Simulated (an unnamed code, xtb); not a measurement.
Final energies of disilicic acid (drawn as O[Si](O)(O)O[Si](O)(O)O), multiplicity 1 in kcal/mol relative to the start "torsions set: O1-Si2-O5-Si6 = 0 deg, Si2-O5-Si6-O7 = 60 deg", each level at its own relaxed geometry (xtb for GFN2-xTB, else the unnamed code in def2-SVP; the unnamed code runs restricted). These are local relaxations, not a global search.

PBE started from a stationary point reached with GFN2-xTB; PBE0 started from a stationary point reached with GFN2-xTB, and so inherits that basin.

The structure taken as zero, at PBE0/def2-SVP:

```xyz
15

O      0.6080     1.8057    -0.5243
Si     1.3610     0.3218    -0.5213
O      1.6777    -0.0140    -2.0950
O      2.7922     0.2831     0.2894
O      0.3010    -0.6686     0.2373
Si    -1.3310    -0.6242     0.5349
O     -2.0209    -1.4593    -0.6998
O     -1.7277    -1.3856     1.9402
O     -1.7830     0.9513     0.6670
H      0.9154     2.4341    -1.1851
H      2.3267    -0.7026    -2.2650
H      2.7348     0.0710     1.2255
H     -2.9187    -1.7631    -0.5403
H     -1.7759    -0.8054     2.7055
H     -1.1591     1.5561     0.2307
```
Charge 0, spin multiplicity 1.

Some of these ends are very flat (a mode under 20 cm⁻¹), so their symmetry is not resolved and earns no star.

| start | ends at PBE0 as | GFN2-xTB | PBE | PBE0 |
|---|---|---|---|---|
| torsions set: O1-Si2-O5-Si6 = 0 deg, Si2-O5-Si6-O7 = 60 deg | same bonds (C1) | 0.0 | 0.0 | 0.0 |
| reference geometry (rough xTB geometry) | same bonds (C1); against the zero: nearly the same geometry | -0.6 | 0.0 | 0.0 |
